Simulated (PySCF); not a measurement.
A PySCF script (with the pyscf-properties extension) for the NMR shieldings of SMILES C[S@@+](/C=C/C1CC1)[AlH2-][F], C₆H₁₂AlFS, on a GFN2-xTB geometry:

```python
import basis_set_exchange as bse
import numpy as np
from pyscf import gto, dft
from pyscf.prop import nmr

atoms = """
C     3.116979   -1.135449    0.236993
S     2.079976   -0.175677   -0.907219
C     0.484637   -0.836785   -0.513417
C    -0.597046   -0.071784   -0.443106
C    -1.944298   -0.566287   -0.159909
C    -2.815054    0.244230    0.771559
C    -3.131962    0.201412   -0.683245
Al    1.923631    1.739761    0.683771
F     1.102114    0.988291    1.913308
H     4.146606   -0.996538   -0.077958
H     2.986306   -0.768125    1.255364
H     2.842749   -2.183346    0.164783
H     0.465225   -1.910491   -0.402251
H    -0.494786    1.000057   -0.576634
H    -2.031089   -1.644416   -0.105868
H    -3.448256   -0.293954    1.459601
H    -2.391626    1.148660    1.180094
H    -2.938021    1.081865   -1.275970
H    -3.988650   -0.366586   -1.011606
H     1.166213    2.733847   -0.220358
H     3.457432    1.828259    0.866299
"""
names = dict.fromkeys(["C", "S", "Al", "F", "H"], "pcSseg-1")
basis = {el: gto.basis.parse(bse.get_basis(n, elements=[el], fmt="nwchem")) for el, n in names.items()}
mol = gto.M(atom=atoms, basis=basis, charge=0, verbose=0)
mf = dft.RKS(mol, xc="PBE0")
mf.grids.level = 2
mf.grids.alignment = dft.numint.BLKSIZE   # the property module wants whole blocks of grid points
mf.conv_tol = 1e-9
mf.kernel()

calc = nmr.RKS(mf)   # GIAO
C = mf.mo_coeff
Co = C[:, mf.mo_occ > 0]
resp = mf.gen_response(singlet=True, hermi=2)
def vind(x):   # induced exchange potential for any number of trial vectors
    d = np.einsum("pi,xij,qj->xpq", C, 2 * x.reshape(-1, C.shape[1], Co.shape[1]), Co, optimize=True)
    return np.einsum("xpq,pi,qj->xij", resp(d - d.transpose(0, 2, 1)), C, Co, optimize=True).ravel()
mo1, _ = nmr.rhf.solve_mo1(calc, with_cphf=vind)
sigma = calc.kernel(mo1)
for i, s in enumerate(sigma):   # ppm
    print("%2d %-2s %9.2f" % (i, mol.atom_pure_symbol(i), np.trace(s) / 3))
```

Q: Give the expected output.

A: 
```
 0 C     160.56
 1 S     540.59
 2 C      67.54
 3 C      28.93
 4 C     167.45
 5 C     176.39
 6 C     176.43
 7 Al    436.09
 8 F     378.13
 9 H      29.55
10 H      28.56
11 H      29.61
12 H      26.40
13 H      25.61
14 H      30.23
15 H      30.77
16 H      31.01
17 H      31.19
18 H      30.83
19 H      27.39
20 H      27.65
```

These numbers come from an equivalent density-fitted implementation of the same equations, which agrees with the script to about 0.01 ppm for H and up to a few tenths of a ppm for heavy atoms, so last digits may differ.

Size and cost of the density-fitted run: 227 basis functions, 110 s wall time on 1 thread of an Arm Neoverse N1, shared host; peak memory 1 GiB.
